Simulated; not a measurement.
Problem. Isoelectronic series with 42 electrons, all held in the configuration [Kr] 4d5 5s1, which need not be the ground one along the series. All-electron calculation, scalar-relativistic Kohn-Sham, PBE, spin-polarised, spherical densities, point nucleus; open shells are filled with parallel spins first (spin-orbit coupling, left out, can overturn this in heavy ions). Program: a radial shooting solver on a logarithmic mesh with Libxc functionals. Total energies (hartree) and mean radii <r> (bohr):

ion    E (hartree)   4d up   5s up  4p down
Mo     -4048.78913   1.967   3.475    1.232
Ag5+   -5308.62093   1.130   2.008   0.9558
Te10+  -6760.92729  0.8513   1.495   0.7780
La15+   -8410.2432  0.6925   1.206   0.6569
Sm20+  -10262.6305  0.5866   1.015   0.5686
Ho25+  -12325.4789  0.5100  0.8766   0.5011
Hf30+  -14607.6454  0.4515  0.7711   0.4478
Ir35+  -17119.7319  0.4053  0.6873   0.4044
Pb40+  -19874.4992  0.3677  0.6189   0.3683
U50+   -26177.7945  0.3101  0.5128   0.3117
Bk55+  -29769.6038  0.2874  0.4704   0.2890
No60+  -33694.0765  0.2678  0.4331   0.2691
Bh65+  -37992.9294  0.2506  0.3998   0.2515
Cn70+  -42724.6154  0.2354  0.3696   0.2357
Ts75+  -47976.4478  0.2218  0.3418   0.2216

Estimate the row of Fr45+.

Solution. E (hartree) -22887.4675; 4d up 0.3365; 5s up 0.5616; 4p down 0.3379.

Run times: 16 timed runs behind this needed 0.17 to 0.2 s of wall time each (median 0.17 s), on one thread (processor not recorded).
